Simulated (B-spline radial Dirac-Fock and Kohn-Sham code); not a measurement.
The computed values come from an atomic code on a B-spline grid: relaxed Dirac-Fock hole states (ΔSCF) with Breit and QED corrections and a finite nucleus. Free atoms and ions in their tabulated ground configurations, energies from the vacuum level.

Q: Order these levels by binding energy, lowest first.
A. Bi⁵⁺ 2s
B. Ra⁷⁺ 2s
C. Br⁷⁺ 1s
D. Th²⁺ 2p1/2
E. Pu²⁺ 2p3/2
F. Bh⁺ 3s

A: F (9024.7 eV), C (13602.9 eV), A (16459.8 eV), E (18073.2 eV), B (19331.7 eV), D (19710.1 eV).
